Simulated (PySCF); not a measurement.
Here is a job for PySCF.
```python
from pyscf import gto, scf

mol = gto.M(
    atom='''
H    -0.01894643    0.03250313   -1.78495507
H    -0.00032358   -0.10322994    1.66214902
''',
    basis='sto-3g',
    spin=2,
    verbose=3,
)

mf = scf.UHF(mol)
mf.kernel()
g = mf.nuc_grad_method()
grad = g.kernel()
```

Problem. Estimate the HOMO energy that HF/STO-3G, gradient (PySCF) returns for this input.

Solution. -12.60 eV

The value belongs to the triplet of stretched H2 that the input sets. Its two spin-up electrons fill both orbitals of this minimal basis, so the SCF has only one triplet state to find.
